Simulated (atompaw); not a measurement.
# bismuth: PAW (atompaw) pseudisation with PBE, scalar-relativistic reference atom.

Input for atompaw 4.2.0.5:

```
Bi 83
GGA-PBE scalarrelativistic loggrid 2001 logderivrange -9 5 351
6 6 5 4 0 0
6 1 3
0 0 0
c
c
c
c
c
v
c
c
c
v
v
c
c
v
c
2
1.90 1.60 1.90 1.80
y
-0.05
n
n
y
-1.7
n
custom rrkj gramschmidtortho sinc
bessel
1.80
1.90
1.70
1.55
1.90
1.90
PWSCFOUT
UPFDX 0.0125d0 UPFXMIN -7.d0 UPFZMESH 83.d0
END
```

Command:

```bash
atompaw < Bi.input > Bi.log
```

Resulting log (summary file):

```
Completed calculations for Bi (AE)

 Exchange-correlation type: GGA, Perdew-Burke-Ernzerhof

 Radial integration grid is logarithmic
 r0 =   8.3003918E-05 h =   6.8893252E-03   n =      2001 rmax =   8.0000000E+01

 Scalar relativistic calculation

 AEatom converged in  35 iterations
   nz     =  83.00
   delta  =       2.289905649004E-15

 All Electron Orbital energies:
  n  l      occupancy      energy
  1  0      2.0000000E+00 -6.6655089E+03
  2  0      2.0000000E+00 -1.1975886E+03
  3  0      2.0000000E+00 -2.8908431E+02
  4  0      2.0000000E+00 -6.6354974E+01
  5  0      2.0000000E+00 -1.1597372E+01
  6  0      2.0000000E+00 -1.0640377E+00
  2  1      6.0000000E+00 -1.0241628E+03
  3  1      6.0000000E+00 -2.3955215E+02
  4  1      6.0000000E+00 -5.0130670E+01
  5  1      6.0000000E+00 -7.0454563E+00
  6  1      3.0000000E+00 -3.3596225E-01
  3  2      1.0000000E+01 -1.8988364E+02
  4  2      1.0000000E+01 -3.1608832E+01
  5  2      1.0000000E+01 -1.9905098E+00
  4  3      1.4000000E+01 -1.1215344E+01

 Total energy
   Total                    :   -43061.54276970350475

 ---
 Completed calculations for Bi (SC)

 Exchange-correlation type: GGA, Perdew-Burke-Ernzerhof

 Radial integration grid is logarithmic
 r0 =   8.3003918E-05 h =   6.8893252E-03   n =      2001 rmax =   8.0000000E+01

 Scalar relativistic calculation

 SCatom converged in   5 iterations
   nz     =  83.00
   delta  =       1.615682858553E-15

 Valence Electron Orbital energies:
  n  l      occupancy      energy
   6  0      2.0000000E+00 -1.0640377E+00
   5  1      6.0000000E+00 -7.0454563E+00
   6  1      3.0000000E+00 -3.3596225E-01
   5  2      1.0000000E+01 -1.9905098E+00

 Total energy
   Total                    :   -43061.54276967661281
   Valence                  :    -1086.61609998419863

 PAW parameters:
       lmax =            2
         rc =    1.9116562069202252
        irc =         1459
   rc_shape =    1.6091863830960045
    rc_vloc =    1.9116562069202252
    rc_core =    1.8091424137716405
   Vloc: truncated form - Vps(r)=A.sin(qr)/r for r<rc
   Projector type: RRKJ pseudization + Gram-Schmidt ortho.
   Sinc^2 compensation charge shape zeroed at   1.6092E+00

 Number of basis functions     6
 No.   n  nodes  l      Energy         Cp coeff         Occ
  1    6    5    0   -0.1064038E+01  0.1000000E+01  0.2000000E+01
  2  999    6    0   -0.5000000E-01 -0.1699066E-01  0.0000000E+00
  3    5    3    1   -0.7045456E+01  0.1000000E+01  0.6000000E+01
  4    6    4    1   -0.3359622E+00  0.6427544E+00  0.3000000E+01
  5    5    2    2   -0.1990510E+01  0.1000000E+01  0.1000000E+02
  6  999    3    2   -0.1700000E+01  0.2059756E-02  0.0000000E+00

 Eigenvalues of overlap operator (in the basis of projectors):
    1        1.59654266E-01
    2        1.79254857E-01
    3        2.10985763E-01
    4        1.03362285E+00
    5        4.24287424E+00
    6        6.07922263E+00

 Orbital leakage outside PAW augmentation regions
   orb  is_core?  %out_of_sphere
   1 0    T           0.00
   2 0    T           0.00
   3 0    T           0.00
   4 0    T           0.00
   5 0    T           0.14
   6 0    F          60.52
   2 1    T          -0.00
   3 1    T           0.00
   4 1    T           0.00
   5 1    F           0.81
   6 1    F          86.39
   3 2    T           0.00
   4 2    T           0.00
   5 2    F           8.72
   4 3    T           0.00

 Summary of PAW energies
   Total valence energy     :  -1086.61614120295189
   Smooth energy            :    173.89473622268582
   One center               :  -1260.51087742563777
   Smooth kinetic           :     78.28298258560382
   Vloc energy              :     56.67979403057333
   Smooth exch-corr         :    -19.40745655374760
   One-center xc            :   -769.68218518090691
```

The run took about 9.2 s on one core of a shared server CPU.
